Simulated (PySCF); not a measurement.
## Computed properties of C2H8FNSi, SMILES [SiH2](F)[C@@H](C)N

C2H8FNSi, SMILES C[C@@H](N)[SiH2]F. Coordinates come from a PBE0-D3(BJ)/def2-SVP optimisation. The structure was generated by enumeration; whether it is a known compound was not checked. Other conformers were not sampled. All values are computed for the isolated molecule unless a solvent is named; none is compared with measurement here.

**Structure.** All 33 harmonic modes at PBE0-D3(BJ)/def2-SVP (PySCF) are real, so it is a minimum. With heavy atoms numbered as in [CH3:1][C@@H:2]([NH2:3])[SiH2:4][F:5], the shortest bond between them is C2–N3 at 1.455 Å and the longest C2–Si4 at 1.882 Å.

**Vibrations.** The strongest infrared lines (harmonic, unscaled, degenerate partners summed) lie at 920 cm⁻¹ (193 km/mol, H 59 %, Si 18 %, C 13 %, F 8 %), 2242 cm⁻¹ (124 km/mol, H 97 %), 2263 cm⁻¹ (111 km/mol, H 96 %). The softest mode is at 86 cm⁻¹ and the zero-point energy is 64.7 kcal/mol.

**Electronic structure.** M06-2X/def2-TZVP (PySCF) places the frontier levels at -8.45 and 1.02 eV, a gap of 9.47 eV, and gives a dipole moment of 2.10 D and a mean polarisability of 57.1 bohr³. PBE/def2-TZVP (PySCF) at the same geometry gives -5.59 and -0.61 eV, so its gap is 4.49 eV narrower. An orbital gap is neither the optical nor the fundamental gap.

**Excitations.** TDA-B3LYP/def2-SVPD (PySCF) has S1 at 5.90 eV (210 nm, f = 0.009, weak); the most intense of the 10 singlets computed lies at 7.76 eV (f = 0.07). T1 (TDA) is at 5.71 eV, 0.19 eV under S1. TDA-PBE/def2-SVPD (PySCF) puts S1 at 5.05 eV. No vertical singlet excitation falls in the visible range (under 3.1 eV).

**NMR.** GIAO shifts at HF/pcSseg-1 (PySCF) (non-relativistic, atoms alike by connectivity averaged): ¹³C from 17.6 to 30.1 ppm against TMS; ¹H from 1.1 to 4.7 ppm against TMS; ²⁹Si at 0.2 ppm against TMS; ¹⁹F at -179.4 ppm against CFCl3.

**Solvation.** SMD-M06-2X/def2-SVP (PySCF) gives -1.6 kcal/mol in water, -3.3 kcal/mol in dimethylsulfoxide, -3.6 kcal/mol in chlorobenzene (1 M in both phases, gas-phase geometry).
